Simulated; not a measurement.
C3H7ClSi can be A, `C[Si]1(Cl)CC1`, or B, `C[Si@H]1C[C@H]1Cl`.

Program: an electronic-structure code. Geometries: PBE0-D4/def2-TZVP. ΔE: electronic, gas phase. CBS: MP2 limit from def2 TZ/QZ plus the TZ coupled-cluster correction, frozen cores. Functionals use def2-TZVPP. B3LYP here is the variant with VWN-RPA as its local correlation; programs differ in this.

Question: Which is lower in electronic energy at CCSD(T)/CBS, and by how much? (Estimate.)

Answer: The calculation gave: A, by 38.9 kcal/mol.

Question: Give E(B) − E(A) in kcal/mol with B3LYP-D4, r2SCAN-D4, PBE0-D4, ωB97M-V, CCSD/def2-TZVPP, B2PLYP, CCSD(T)/def2-TZVPP. (An estimate is asked.)

Answer: Computed: B3LYP-D4 38.2, r2SCAN-D4 39.5, PBE0-D4 38.6, ωB97M-V 39.1, CCSD/def2-TZVPP 39.3, B2PLYP 39.0, CCSD(T)/def2-TZVPP 38.8. None reverses the order clearly.

Largest T1 diagnostic: 0.010.

In def2-TZVPP, CCSD(T) changes the Hartree–Fock value by −2.0 kcal/mol (the triples alone add −0.5 kcal/mol) and MP2 changes it by −0.9 kcal/mol. From PBE to PBE0 (25 % exact exchange), in def2-TZVPP and without D4, E(B) − E(A) moves by +1.4 kcal/mol.

Wall times of runs on species here (12 atoms): PBE0-D4/def2-TZVPP single point (2 runs), 3 to 3.8 s each; CCSD(T)/def2-TZVPP single point (2 runs), 2.6 to 3.3 min each. They ran on 4 threads of Arm Neoverse V1 or Arm Neoverse V2. The hosts were shared, so the times are rough. The program was a development build.
